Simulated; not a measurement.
Results of a calculation; reference values are marked as such.
Pd2+, configuration [Kr] 4d7 5p1 (not the ground configuration).

Code: a radial shooting solver on a logarithmic mesh with Libxc functionals. Model: Dirac Kohn-Sham, PBE, spin-unpolarised, spherical densities, finite nucleus; open shells fill j = l - 1/2 first; Fermi nuclear charge, rms radius 4.5318 fm.

Energy parts (eV):
total: -137287.910
kinetic: 143399.172
electron-nucleus: -331444.911
Hartree: 54651.617
exchange-correlation: -3893.788

Orbitals (lengths in bohr, moments of r in powers of bohr; <r^-3> diverges for s and p1/2; r(90%) holds 90 % of the orbital's charge):
[
 {"orbital": "1s1/2", "occ.": "2", "eigenvalue (eV)": "-24183.28", "<r>": "0.03185", "<r^-3>": "-", "r(90%)": "0.0571", "<r^4>": "4.883e-06"},
 {"orbital": "2s1/2", "occ.": "2", "eigenvalue (eV)": "-3557.445", "<r>": "0.1380", "<r^-3>": "-", "r(90%)": "0.214", "<r^4>": "0.0008736"},
 {"orbital": "2p1/2", "occ.": "2", "eigenvalue (eV)": "-3302.049", "<r>": "0.1171", "<r^-3>": "-", "r(90%)": "0.192", "<r^4>": "0.0005711"},
 {"orbital": "2p3/2", "occ.": "4", "eigenvalue (eV)": "-3142.661", "<r>": "0.1221", "<r^-3>": "3252", "r(90%)": "0.199", "<r^4>": "0.0006544"},
 {"orbital": "3s1/2", "occ.": "2", "eigenvalue (eV)": "-667.5717", "<r>": "0.3790", "<r^-3>": "-", "r(90%)": "0.559", "<r^4>": "0.04160"},
 {"orbital": "3p1/2", "occ.": "2", "eigenvalue (eV)": "-566.7844", "<r>": "0.3712", "<r^-3>": "-", "r(90%)": "0.560", "<r^4>": "0.04153"},
 {"orbital": "3p3/2", "occ.": "4", "eigenvalue (eV)": "-538.9954", "<r>": "0.3820", "<r^-3>": "576.1", "r(90%)": "0.575", "<r^4>": "0.04633"},
 {"orbital": "3d3/2", "occ.": "4", "eigenvalue (eV)": "-360.5962", "<r>": "0.3555", "<r^-3>": "87.75", "r(90%)": "0.564", "<r^4>": "0.04297"},
 {"orbital": "3d5/2", "occ.": "6", "eigenvalue (eV)": "-355.0544", "<r>": "0.3590", "<r^-3>": "82.82", "r(90%)": "0.569", "<r^4>": "0.04449"},
 {"orbital": "4s1/2", "occ.": "2", "eigenvalue (eV)": "-116.3963", "<r>": "0.9384", "<r^-3>": "-", "r(90%)": "1.36", "<r^4>": "1.488"},
 {"orbital": "4p1/2", "occ.": "2", "eigenvalue (eV)": "-84.9662", "<r>": "1.005", "<r^-3>": "-", "r(90%)": "1.48", "<r^4>": "2.082"},
 {"orbital": "4p3/2", "occ.": "4", "eigenvalue (eV)": "-80.3854", "<r>": "1.034", "<r^-3>": "95.05", "r(90%)": "1.53", "<r^4>": "2.337"},
 {"orbital": "4d3/2", "occ.": "4", "eigenvalue (eV)": "-32.5731", "<r>": "1.315", "<r^-3>": "9.186", "r(90%)": "2.05", "<r^4>": "7.715"},
 {"orbital": "4d5/2", "occ.": "3", "eigenvalue (eV)": "-32.0081", "<r>": "1.329", "<r^-3>": "8.596", "r(90%)": "2.07", "<r^4>": "8.063"},
 {"orbital": "5p1/2", "occ.": "1", "eigenvalue (eV)": "-16.2855", "<r>": "2.958", "<r^-3>": "-", "r(90%)": "4.32", "<r^4>": "147.6"},
 {"orbital": "5p3/2", "occ.": "0", "eigenvalue (eV)": "-15.8120", "<r>": "3.034", "<r^-3>": "9.871", "r(90%)": "4.43", "<r^4>": "162.5"}
]

The highest occupied level is 5p1/2 at -16.285 eV. The density falls to 0.001 e/bohr^3 at r = 4.00 bohr. The electron density at the nucleus is 1.328e+05 e/bohr^3.

Timing: the calculation behind this took 0.16 s of wall time on one thread (processor not recorded).
